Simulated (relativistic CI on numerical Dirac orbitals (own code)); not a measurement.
## Level scheme of Rg¹⁰⁴⁺

Method of calculation: Dirac-Coulomb-Breit CI, orbitals from a KLI potential per configuration, QED by a radiative potential, unscaled Slater integrals (own radial code, finite nucleus).

Configuration list (outside the closed core 1s2): 2s²2p³, 2s2p⁴, 2p⁵, 2s²2p²3s, 2s²2p²3p, 2s²2p²3d, 2p⁴3s, 2s2p³3s, 2p⁴3p, 2p⁴3d, 2s²2p²4s, 2s2p³3p, 2s²2p²4p, 2s²2p3s², 2s²2p²4d, 2s²2p²4f. Levels of other configurations are missing.

The lowest level is 2s²2p³ ²P°3/2, with 50 % of that term; Hund's rules for 2s²2p³ give ⁴S° with J = 3/2, of which the calculation keeps J, while another term leads.

```tsv
No.	Configuration	Term	J	E (eV)	%	Landé g
1	2s²2p³	²P°	3/2	0.0	50	1.252
2	2s²2p³	⁴S°	3/2	10586.6	56	1.393
3	2s²2p³	²D°	5/2	10598.5	100	1.104
4	2s²2p³	²P°	1/2	10711.7	100	0.528
5	2s2p⁴(3P)	⁴P	5/2	11220.5	67	1.375
6	2s2p⁴(1S)	²S	1/2	11421.6	66	1.874
7	2s2p⁴(3P)	²P	3/2	11425.2	55	1.125
8	2p²(3P)3s	⁴P	1/2	18722.1	45	1.949
9	2p²(1S)3p	²P°	1/2	18913.9	48	0.610
10	2s²2p³	²P°	3/2	21373.5	50	1.246
11	2s2p⁴(3P)	⁴P	3/2	21893.1	88	1.554
12	2s2p⁴(1D)	²D	5/2	21928.4	67	1.225
13	2p²(1S)3p	²P°	3/2	22048.2	37	1.297
14	2s2p⁴(1D)	²D	3/2	22078.5	58	0.929
15	2s2p⁴(3P)	²P	1/2	22081.9	66	1.291
16	2p²(1S)3d	²D	3/2	22185.3	44	0.762
17	2p⁵	²P°	3/2	22786.8	99	1.249
18	2p²(1S)3d	²D	5/2	22818.1	38	1.166
19	2p²(3P)4s	⁴P	1/2	28525.6	45	1.972
20	2p²(1S)4p	²P°	1/2	28602.4	48	0.636
21	2p²(3P)3s	⁴P	3/2	29359.4	88	1.611
22	2p²(1D)3s	²D	5/2	29368.9	66	1.245
23	2p²(3P)3s	²P	1/2	29377.1	67	1.254
24	2p²(1D)3s	²D	3/2	29385.3	64	0.884
25	2p²(3P)3p	⁴P°	1/2	29540.5	50	1.698
26	2p²(3P)3p	⁴D°	3/2	29542.6	52	1.069
27	2p²(1D)3p	²F°	5/2	29546.8	51	0.979
28	2p²(1D)3p	²P°	3/2	29665.2	43	1.248
29	2p²(1S)4p	²P°	3/2	29882.5	34	1.314
30	2s2p³(2P°)<3P°>3s	⁴P°	5/2	29929.2	50	1.516
31	2p²(1S)4d	²D	3/2	29938.2	44	0.779
32	2s2p³(2P°)<3P°>3s	²P°	3/2	29998.4	33	1.347
33	2s2p³(2P°)<1P°>3s	²P°	1/2	30112.0	44	0.803
34	2s2p³(2P°)<3P°>3p	²D	5/2	30131.1	28	1.249
35	2s2p³(2P°)<3P°>3p	⁴P	3/2	30139.5	30	1.570
36	2s2p³(2P°)<1P°>3s	²P°	3/2	30140.9	41	1.326
37	2p²(1S)4d	²D	5/2	30209.6	38	1.181
38	2p²(1S)4f	²F°	5/2	30230.1	43	0.837
39	2s2p³(2P°)<1P°>3p	²P	1/2	30299.7	37	1.246
40	2s2p³(2P°)<1P°>3p	²D	3/2	30300.4	37	0.927
41	2p²(1S)4f	²F°	7/2	30351.0	39	1.124
42	2p²(3P)3p	⁴D°	5/2	32669.3	50	1.378
43	2p²(1D)3p	²P°	1/2	32673.4	38	1.531
44	2p²(1D)3p	²F°	7/2	32674.8	66	1.167
45	2p²(3P)3p	²D°	3/2	32675.5	52	1.033
46	2p²(3P)3p	⁴S°	3/2	32727.0	36	1.414
47	2p²(1D)3p	²D°	5/2	32730.4	68	1.123
48	2p²(1D)3p	²P°	1/2	32780.3	87	0.523
49	2s2p⁴(3P)	⁴P	1/2	32787.3	43	1.849
50	2p²(3P)3d	⁴F	5/2	32832.1	46	0.905
51	2p²(3P)3d	⁴F	3/2	32837.3	43	0.914
52	2p²(1D)3d	²G	7/2	32844.7	59	0.941
53	2p²(3P)3d	⁴D	1/2	32854.3	73	0.376
54	2p²(3P)3d	²D	5/2	32864.8	39	1.080
55	2p²(1D)3d	²D	3/2	32870.4	48	1.031
56	2p²(1D)3d	²P	1/2	32890.8	40	1.326
57	2s2p³(2P°)<3P°>3p	⁴D	7/2	33238.4	51	1.360
58	2s2p³(2P°)<3P°>3p	²P	3/2	33262.6	33	1.429
59	2s2p³(2P°)<3P°>3p	⁴P	5/2	33294.5	39	1.353
60	2s2p³(2P°)<3P°>3p	²P	1/2	33307.6	42	1.273
61	2s2p³(2P°)<1P°>3p	²D	5/2	33420.3	35	1.224
62	2p²(3P)3d	⁴D	7/2	33448.4	48	1.270
63	2s2p³(2P°)<1P°>3p	²P	3/2	33450.6	31	1.214
64	2p²(1D)3d	²G	9/2	33456.3	66	1.123
65	2s2p³(2D°)<3D°>3p	⁴P	1/2	33460.9	34	1.666
66	2p⁵	²P°	1/2	33472.2	100	0.528
67	2p²(3P)3d	²F	5/2	33473.3	42	1.056
68	2p²(3P)3d	²P	3/2	33477.8	36	1.281
69	2p²(3P)3d	⁴P	5/2	33494.9	42	1.273
70	2p²(1D)3d	²F	7/2	33497.5	72	1.093
```

Energies count from the lowest computed level; ° marks odd parity. Percentages are summed over parent terms; the parents shown are those of the largest component, closed shells are left out there, and <> holds an intermediate term.

The mean weight of the leading LS term, summed over parents, in these 70 levels is 52 %, and that of the leading jj configuration (from the same eigenvectors) 99 %, so jj coupling describes them better and the LS labels are nominal.

At this charge energies of transitions that change n are usually good to better than 1 %, and those within a shell (Δn = 0) to a few per cent.

LS names give the leading component of a level, which can be under half, so a name can repeat, a term be missing and a line seem to break the LS rules.

Run time: the calculation behind this took 0.73 s of wall time on one thread (processor not recorded).
